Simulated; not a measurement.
Cartesian coordinates in Å:
```
N 2.435 -1.134 -1.801
C 1.568 -0.729 -1.160
In 0.000 0.001 0.000
C 0.022 1.977 0.656
N 0.035 3.071 1.020
C -1.590 -1.247 0.504
N -2.470 -1.938 0.781
```

Charge 0, multiplicity 1. In takes the def2 core potential.

List the CAM-B3LYP/def2-TZVPP orbital energies in eV. (An estimate is asked.)

The calculation gave: Occupied: -392.77, -392.77, -392.77, -280.56, -280.56, -280.56, -132.28, -89.04, -88.72, -88.72, -27.85, -27.83, -27.83, -26.04, -25.84, -25.84, -25.81, -25.81, -18.21, -15.46, -15.46, -12.99, -12.61, -12.61, -12.50, -12.23, -12.23, -12.20, -12.07, -12.07. Lowest empty: -3.12, -0.87, -0.18, -0.18, 0.94, 0.94, 1.24, 1.45.
